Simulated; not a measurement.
Si3+, 11 electrons, occupied as [Ne] 3s1 (the NIST ground configuration).

Method: non-relativistic Kohn-Sham, OLYP, spin-polarised, spherical densities, point nucleus; open shells are filled with parallel spins first; computed with a radial shooting solver on a logarithmic mesh with Libxc functionals.

Energy parts (eV):
part                      energy
total                  -7817.070
kinetic                 7807.174
electron-nucleus      -18233.978
Hartree                 3152.844
exchange-correlation    -543.109

Orbitals (lengths in bohr, moments of r in powers of bohr):
orbital  occ.  eigenvalue (eV)    <r^2>   <1/r>
1s up       1        -1818.866  0.01676   13.57
1s down     1        -1818.669  0.01676   13.57
2s up       1        -175.9902   0.3823   2.581
2s down     1        -175.7756   0.3828   2.579
2p up       3        -132.6000   0.3573   2.471
2p down     3        -132.3832   0.3579   2.470
3s up       1         -40.1605    3.883  0.7366
3p up       0         -31.4898    4.806  0.6562

The highest occupied level is 3s up at -40.160 eV. Summed over all electrons, <r^2> = 6.828 bohr^2, which gives a Langevin (diamagnetic) susceptibility term of -5.41 x 10^-6 cm^3/mol. Spin moment in Bohr magnetons: 1.

Run time: the run behind this took 0.13 s (wall time) on one thread of Arm Neoverse N1. The host was shared with other jobs, which can slow a run.
